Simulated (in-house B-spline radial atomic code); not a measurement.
Ionisation energies along the 61-electron series, configuration [Kr] 4d10 4f14 5s1, as differences of self-consistent energies. Dirac energy differences include first-order Breit, QED and recoil terms. NIST's values go from ground level to ground level; the uncertainty of those that are theory runs from under 0.1 % in few-electron ions to several per cent in heavy many-electron ones. Computed with a B-spline radial code for spherical atoms: Dirac-Hartree-Fock, average of the configuration, finite nuclei.

For ions that NIST doesn't list, the configuration is carried over from the isoelectronic series.

```tsv
ion	configuration after	ionisation energy (eV)	IE/(q+1)² (eV)	-ε less Coulomb ΔSCF (eV)	Breit and QED recoil part (eV)
Mt48+	[Kr] 4d10 4f14	2298.6	0.95735	0.56308	-5.1056
Ds49+	[Kr] 4d10 4f14	?	?	?	?
Rg50+	[Kr] 4d10 4f14	2476.3	0.95206	0.58379	-5.64
Cn51+	[Kr] 4d10 4f14	2568.3	0.94982	0.59481	-5.9214
Fl53+	[Kr] 4d10 4f14	2759.0	0.94614	0.6183	-6.5131
Mc54+	[Kr] 4d10 4f14	2857.7	0.9447	0.63086	-6.824
Lv55+	[Kr] 4d10 4f14	2958.8	0.94348	0.64392	-7.143
Ts56+	[Kr] 4d10 4f14	?	?	?	?
Og57+	[Kr] 4d10 4f14	3168.2	0.9418	0.67183	-7.8092
```

Question: Fill in the row of Ds49+.

Answer: ionisation energy (eV): 2386.4; IE/(q+1)² (eV): 0.95456; -ε less Coulomb ΔSCF (eV): 0.57319; Breit and QED recoil part (eV): -5.3675.

Question: Fill in the row of Ts56+.

Answer: ionisation energy (eV): 3062.3; IE/(q+1)² (eV): 0.94252; -ε less Coulomb ΔSCF (eV): 0.65757; Breit and QED recoil part (eV): -7.4718.

Cost: 18 timed runs behind this needed 0.67 to 1.4 s of wall time each (median 0.88 s), on one thread (processor not recorded).
